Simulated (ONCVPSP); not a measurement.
**An odd input for ONCVPSP 4.0.1 (Es)**

Command:

```bash
oncvpsp.x < Es.dat > Es.out
```

Input:

```
# ATOM AND REFERENCE CONFIGURATION
# atsym  z   nc   nv     iexc    psfile
  Es 99.00   13    5  -001012      upf
#
#   n    l    f
    1    0    2.00
    2    0    2.00
    2    1    6.00
    3    0    2.00
    3    1    6.00
    3    2   10.00
    4    0    2.00
    4    1    6.00
    4    2   10.00
    4    3   14.00
    5    0    2.00
    5    1    6.00
    5    2   10.00
    5    3   11.00
    6    0    2.00
    6    1    6.00
    7    0    1.75
    7    1    0.25
#
# PSEUDOPOTENTIAL AND OPTIMIZATION
# lmax
    3
#
#   l,   rc,      ep,       ncon, nbas, qcut
    0    1.90    0.00    3   11    7.30
    1    3.05    0.00    4    9    4.80
    2    3.05    0.32    3    6    3.50
    3    1.40    0.00    4    8   12.30
#
# LOCAL POTENTIAL
# lloc, lpopt,  rc(5),   dvloc0
    3    5    1.40    0.00
#
# VANDERBILT-KLEINMAN-BYLANDER PROJECTORs
# l, nproj, debl
    0    2    2.50
    1    2    2.70
    2    2    0.50
    3    0    3.80
#
# MODEL CORE CHARGE
# icmod, fcfact, rcfact
    3    2.75    1.00
#
# LOG DERIVATIVE ANALYSIS
# epsh1, epsh2, depsh
   -4.00    5.00    0.02
#
# OUTPUT GRID
# rlmax, drl
    6.00    0.01
#
# TEST CONFIGURATIONS
# ncnf
    4
# nvcnf
#   n    l    f
    5
    5    3   11.00
    6    0    2.00
    6    1    6.00
    7    0    2.00
    7    1    0.00
#
    5
    5    3   11.00
    6    0    2.00
    6    1    6.00
    7    0    1.00
    7    1    0.00
#
    5
    5    3   11.00
    6    0    2.00
    6    1    6.00
    7    0    0.00
    7    1    0.00
#
    6
    5    3   10.00
    6    0    2.00
    6    1    6.00
    7    0    2.00
    7    1    0.00
    6    2    1.00
#
```

This is an input that runs to its end, with one change: nbas of l = 0 set to 11. The unchanged file is no sound one. Note: ghosts flagged at negative energy: s at -299.7 eV, p at -59.6 eV, d at -59.0 eV; no localised positive-energy state flagged. A true bound ghost makes a file unfit for plane-wave use.

Q: How does the run end?

A: The program refuses the input: "test_data: must have ncon+3 <= nbas <= ncon+5, l= 0".

```
ONCVPSP  (Optimized Norm-Conservinng Vanderbilt PSeudopotential)
scalar-relativistic version 4.0.1

test_data: must have ncon+3 <= nbas <= ncon+5, l=   0
 for nproj=2
ERROR: test_data found   1 ERROR; stopping
```
